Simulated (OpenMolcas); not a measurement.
## Tm IV: CASPT2 settings compared

```
Program             : OpenMolcas 26.06
Basis               : ANO-R3 [9s8p5d5f3g2h]
Scalar Hamiltonian  : X2C, finite nucleus
Active space        : 12 electrons in 7 orbitals (4f)
State averaging     : 2S+1 = 3 even, 18 roots; 2S+1 = 1 even, 9 roots
Spin-orbit coupling : RASSI with atomic mean-field integrals over the reference wave functions, term energies averaged over their components
```

Methods on the same reference wave functions:
A. CASSCF
B. SS-CASPT2, IPEA 0.5 Eh, sigma1 regulariser 0.25 Eh (closed shells correlated: 5s 5p)
C. XMS-CASPT2, IPEA 0.6 Eh, imaginary shift 0.05 Eh (closed shells correlated: 5s 5p)
D. XMS-CASPT2, IPEA 0.75 Eh, real shift 0.1 Eh (closed shells correlated: 5s 5p)

Energies in cm-1 above 4f12 3H6, the measured ground level; measured values from the list in Tchang-Brillet, Wyart, Meftah and Ait Mammar, Atoms 6, 52 (2018).

| Level | A | B | C | D | Measured |
| --- | --- | --- | --- | --- | --- |
| 4f12 3H6 | 0.0 | 0.0 | 0.0 | 0.0 | 0.0 |
| 4f12 3F4 [53 %] | 6547 | 5410 | 5650 | 5690 |  |
| 4f12 3H5 | 8048 | 8050 | 8050 | 8050 | 8217 |
| 4f12 3H4 [59 %] | 13044 | 12460 | 12570 | 12590 | 12547 |
| 4f12 3F3 | 16063 | 14200 | 14600 | 14650 | 14410 |
| 4f12 3F2 | 20087 | 18220 | 18620 | 18680 | 15090 |
| 4f12 1G4 [58 %] | 21684 | 21390 | 21410 | 21430 | 21174 |

Deviations, from unrounded energies. A percentage is the sum of absolute deviations over the sum of measured energies, with the sign that they share, or ± where signs differ.

```json
{"Against measurement": "mean absolute deviation (cm-1)", "Levels": "5", "A": "1600", "B": "760", "C": "830", "D": "860"}
{"Against measurement": "fine structure of the ground term (%)", "Levels": "2", "A": "±3.2", "B": "-1.2", "C": "±0.9", "D": "±1.0"}
{"Against measurement": "other terms of the ground configuration (%)", "Levels": "3", "A": "+14.1", "B": "±7.0", "C": "+7.8", "D": "+8.1"}
```

B lies closest to measurement on these levels and A furthest from it. The largest miss of B in the table is 4f12 3F2, by +3100 cm-1. The ranking rests on the paired levels alone, and a cruder setting can come out closer through cancelling errors.

Among B to D the level of the table that moves most is 4f12 3F3, by 450 cm-1 (lowest in B, highest in D).

The mean deviations of B to D differ by less than CASPT2's widest spread within a term (1200 cm-1), so their order carries little weight.

From A to B the spin-free energies of the other terms of 4f12 shown, above 3H, scale by factors of 0.77 to 0.98.

The lowest spin-free term lies below A's lowest term by 1.139 hartree in B, 1.141 hartree in C, 1.138 hartree in D.

The pairing of one computed level and its measured partner. Energies are in cm-1, with the miss, computed minus measured, in parentheses; the term weight is the lowest over the columns.

| Level | Measured | A | B | C | D | Term weight % | Paired by | Pair |
| --- | --- | --- | --- | --- | --- | --- | --- | --- |
| 4f12 3F2 | 15090 | 20087 (+4997) | 18220 (+3130) | 18620 (+3530) | 18680 (+3590) | 100 | name (listed term from a fit) | firm |

"Name" means that the configuration has one term of that name, and list and calculation one level of it with that J. This measured value was read from a digital text, not a scan. The spin-orbit step lacks a higher 1D term of 4f12, which would mix with 4f12 3F2 and lower it. The pairing is firm, so the calculation misses by this amount.

CASPT2 does not keep the components of a term degenerate, so their means are used; among the terms shown or strongly mixed into the levels shown the widest spread is 1200 cm-1 (4f12 3H, D). Some firmly paired levels miss their measured energy by over 15 % even with CASPT2 (concerns B, C, D). Measured partners are found by configuration, term and J, whatever the size of the miss. A level has none where the measured list used here lacks it or the names do not pair, as when under 55 % of the level is one term. A level without a partner can miss by more than the paired ones, and the real levels can be mixed otherwise than the computed ones. Only configurations of the active space appear.

The term weight is that of the spin-free term in the level, not the purity of its configuration. A share in square brackets marks a mixed level and gives the weight of the term that names it, the lowest over the columns.

Timing: 4 timed runs behind this took 23 to 40 s of wall time each, on one thread (processor not recorded). Launch command: `OMP_NUM_THREADS=1 MOLCAS_MEM=2252 MOLCAS_PROJECT=a pymolcas a.inp > a.log`.
